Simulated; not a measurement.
C₄H₁₀AlO₂, doublet, at a GFN2-xTB geometry (such geometries of metal compounds can be far from the true shape) (the spin is typed, not shown lowest). Base run: B3LYP/def2-SVP run with an electronic-structure code.

Geometry (Å):
```xyz
17

Al     0.0677    -0.0028     0.1083
O     -1.4551    -0.4308     0.6201
C     -2.7287    -0.7655     1.1079
C     -2.9979    -0.0817     2.4409
H     -3.4767    -0.4564     0.3687
H     -2.7826    -1.8538     1.2260
H     -2.9414     0.9978     2.3207
H     -3.9865    -0.3495     2.8061
H     -2.2519    -0.3880     3.1706
O      1.5903     0.1499    -0.5424
C      2.8391     0.2827    -1.1704
C      2.6828     0.7844    -2.5990
H      3.4460     0.9867    -0.5892
H      3.3372    -0.6937    -1.1677
H      2.1862     1.7521    -2.5989
H      3.6580     0.8831    -3.0699
H      2.0779     0.0853    -3.1720
```
Charge 0, spin multiplicity 2.
Orbitals are unrestricted.
All else is at the program's defaults.
Base energy -551.06191 Eh.

The base run was repeated with changes; each row names its change, and settings that it needs were set with it.

```
change                                                           ΔE vs base (mEh)
---------------------------------------------------------------  ----------------
base                                                                        0.000
final_grid = 14, 28, 59                                                     0.000
lower_state_search = full                                                   0.000
point_charge = charge:-1.0 position_ang:-4.2658, 0.0063, 6.6115            -2.239
fitting.mean_field = cc-pVTZ-JKFIT                                         -0.101
lower_state_search = light                                                  0.000
point_charge = charge:1.0 position_ang:-4.3596, 0.127, 6.5508              -2.835
nuclear_model = gaussian                                                    0.153
point_charge = charge:0.5 position_ang:-0.5147, 7.0161, 3.619              -1.016
accuracy = high                                                             0.000
forces = on                                                                 0.000
```
